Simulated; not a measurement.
An input meant for MoI₄ (charge 0, quintet; with a point charge).

Other settings, tried on MoI₄.

```yaml
crystal:
  periodic: [false, false, false]
  atoms:
    - {symbol: Mo, position_ang: [-0.000006, 0.000003, -0.000001]}
    - {symbol: I, position_ang: [0.010203, -0.015840, 2.588583]}
    - {symbol: I, position_ang: [2.437175, 0.010328, -0.872448]}
    - {symbol: I, position_ang: [-1.228018, 2.116339, -0.845126]}
    - {symbol: I, position_ang: [-1.219364, -2.110831, -0.871018]}
basis:
  gaussian: {orbitals: def2-TZVPD, point_charges: [{charge: -1.00, position_ang: [6.873, -0.721, -0.291]}]}
magnetization: {spin_polarized: true, initial_magnetization: 4}
hamiltonian: {xc: {name: HF}}
correlation: {active_space: {window: {electrons: 2, orbitals: 1}}}
scf: {omitted_lower_state_checks: [starts]}
output: {forces: true}
```

```sh
$ dft run in.yaml --threads 4 --pin off --events-out ev --progress --plain --max-ram 8704MiB
```

It prints (some lines left out):

```
Error: invalid value for `correlation.active_space`: it starts from restricted Hartree–Fock orbitals; set hamiltonian.xc: hf without magnetization.spin_polarized
```

In the def2 sets I, Mo take a core potential; there is no spin–orbit coupling.

Timing: the run behind this (5 atoms in its input) lasted 0.05 s of wall time on 4 threads of Intel Xeon Platinum 8375C. The host was shared with other jobs. The program was a development build.
